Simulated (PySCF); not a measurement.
Bonding in `C=C[C@@H]1OC(=O)C(=O)O[C@H]1OC`

Compound: C7H8O5.
Atom-mapped SMILES: `[CH2:1]=[CH:2][C@@H:3]1[O:4][C:5](=[O:6])[C:7](=[O:8])[O:9][C@H:10]1[O:11][CH3:12]` (hydrogens: H13, H14 on C1; H15 on C2; H16 on C3; H17 on C10; H18, H19, H20 on C12)

Structure used (GFN2-xTB), in Å, numbered top down from 1:
```
atom  x, y, z in Å
C1     1.8252   -1.7842    0.9007
C2     1.5420   -1.5207   -0.3604
C3     0.3174   -0.8199   -0.8876
O4     0.7091    0.2553   -1.7455
C5     0.9360    1.4528   -1.1953
O6     1.1762    2.4128   -1.8656
C7     0.9130    1.5332    0.3456
O8     1.5871    2.3073    0.9542
O9     0.0870    0.6794    0.9846
C10   -0.6245   -0.2533    0.1776
O11   -1.6872    0.3385   -0.4782
C12   -2.7273    0.7925    0.3730
H13    2.7419   -2.2832    1.1642
H14    1.1781   -1.5211    1.7196
H15    2.2315   -1.7855   -1.1506
H16   -0.2519   -1.4921   -1.5416
H17   -0.9628   -1.0306    0.8818
H18   -3.1579   -0.0454    0.9303
H19   -2.3628    1.5469    1.0744
H20   -3.4751    1.2279   -0.2843
```

Bond orders from the PBE0/pcSseg-1 density (PySCF). The structure is a single GFN2-xTB conformer in the gas phase; no vibrational or solvent corrections.

Where do the orders between heavy atoms depart from those drawn in the SMILES?

The largest departure is 0.188, at C3–O4 (drawn single, 0.812). Drawn single, order below 0.88: C3–O4 (0.812) and O9–C10 (0.852).

Give the Mayer order of every bond between heavy atoms, beside its length.

```
   bond  drawn as  length (Å)  Mayer order
  C1–C2    double       1.319        1.983
  C2–C3    single       1.506        1.022
  C3–O4    single       1.430        0.812
  O4–C5    single       1.337        1.058
  C5–O6    double       1.195        2.023
  C5–C7    single       1.543        0.881
  C7–O8    double       1.193        2.046
  C7–O9    single       1.349        1.026
 O9–C10    single       1.424        0.852
C10–O11    single       1.382        0.991
O11–C12    single       1.419        0.897
 C10–C3    single       1.531        0.989
```

Bonds between the same two heavy elements. C–C: lowest C5–C7 (0.881, 1.543 Å), highest C1–C2 (1.983, 1.319 Å). C–O: lowest C3–O4 (0.812, 1.430 Å), highest C7–O8 (2.046, 1.193 Å).

And the bonds to hydrogen?

C–H: 0.93 to 0.97 (8 bonds).

Sum the orders of all bonds at each heavy atom with more than one neighbour and set the sums beside the valence in the SMILES.

C1 3.865 (drawn 4), C2 3.954 (drawn 4), C3 3.751 (drawn 4), O4 1.870 (drawn 2), C5 3.962 (drawn 4), C7 3.953 (drawn 4), O9 1.878 (drawn 2), C10 3.763 (drawn 4), O11 1.888 (drawn 2), C12 3.787 (drawn 4). Orders between atoms that aren't bonded are not in these sums.

Mayer orders depend on the basis set.

The run behind these numbers computed NMR shieldings as well. Time: 56 s wall; peak memory 1.0 GiB. Hardware: one thread, Arm Neoverse V1 (aarch64), no GPU, on a shared host.
